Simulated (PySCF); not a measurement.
**Substituent effects on chemical shifts**

Parent skeleton `[CH3:1][CH2:2][C:3](=[O:4])[CH2:5][SiH3:6]`; one hydrogen on atom 2 is replaced by X. Hydrogens on one atom are averaged.

Level of theory: NMR shieldings at PBE0/pcSseg-1/GIAO, structure optimised with GFN2-xTB, in PySCF 2.14 (a single conformation, gas phase, averaged over atoms made equivalent by symmetry, fast rotation or ring inversion, relativity neglected).

Shifts are taken against calculated references (same method and geometry level): TMS for ¹³C (σ = 186.93 ppm) and ²⁹Si (σ = 349.16 ppm) and ¹H (σ = 31.72 ppm); ¹⁷O (σ = 336.08 ppm) vs H2O.

Parent (X = H): C1 10.0, C2 39.0, C3 213.6, O4 647.6, C5 31.1, Si6 -65.8, H(C1) 1.06, H(C2) 2.44, H(C5) 2.24 ppm. Effects are Δδ = δ(X) − δ(H), positive for deshielding.

(1) Order these by the shift of Si6, most shielded first.
A. X = COCH3
B. X = CHO
C. X = CH2NH2

(2) Order these by the shift of C2, most shielded first.
A. X = COCH3
B. X = CHO
C. X = CF3
D. X = C(S)CH3
E. X = CH2NH2

Answers

(1) C (-15.6 ppm), A (-2.2 ppm), B (-0.5 ppm).

(2) C (+14.3 ppm), E (+19.7 ppm), B (+26.0 ppm), A (+30.1 ppm), D (+39.7 ppm).

Unscaled 17O shifts of doubly bonded oxygen tend to come out too high, by tens of ppm or more. Experimental scales use liquid or dissolved standards, which lie at an offset from isolated H2O (liquid H2O: subtract about 36 ppm).

Time and hardware: 6 timed runs behind this (PBE0/pcSseg-1 NMR shielding; inputs of 16 to 21 atoms) took 16 s to 3.7 min of wall time each (median 2 min), on one thread of Intel Xeon 6975P-C or Intel Xeon at 2.5 GHz. The hosts were shared, so the times are rough.
